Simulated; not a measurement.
Task: The mean radii <r> (bohr) of the occupied orbitals of an atom or ion are listed with their occupations. All-electron calculation, Dirac Kohn-Sham, PBE, spin-unpolarised, spherical densities, finite nucleus; Fermi nuclear charge, rms radius of each element as measured or else 0.836 A^(1/3) + 0.57 fm. Program: a radial shooting solver on a logarithmic mesh with Libxc functionals.

| orbital | occ. | <r> |
|---|---|---|
| 1s1/2 | 2 | 0.01260 |
| 2s1/2 | 2 | 0.05202 |
| 2p1/2 | 2 | 0.04176 |
| 2p3/2 | 4 | 0.05269 |
| 3s1/2 | 2 | 0.1352 |
| 3p1/2 | 2 | 0.1265 |
| 3p3/2 | 4 | 0.1456 |
| 3d3/2 | 4 | 0.1251 |
| 3d5/2 | 6 | 0.1307 |
| 4s1/2 | 2 | 0.2819 |
| 4p1/2 | 2 | 0.2778 |
| 4p3/2 | 4 | 0.3092 |
| 4d3/2 | 4 | 0.2986 |
| 4d5/2 | 6 | 0.3072 |
| 4f5/2 | 5 | 0.2808 |

Name the element and its charge. Open shells, if any, fill j = l - 1/2 first.

Result: Z = 97, berkelium, charge +46: Bk46+ in [Kr] 4d10 4f5. The 1s radius gives Z: for a bare nucleus <r> = (2 gamma + 1)/(2Z) with gamma = sqrt(1 - (Z/c)^2), 0.01244 bohr for Z = 97, and screening makes it slightly larger (0.01260 here). The occupations add up to 51, and the charge is Z minus that.

The calculation behind this took 0.12 s of wall time on one thread (processor not recorded).
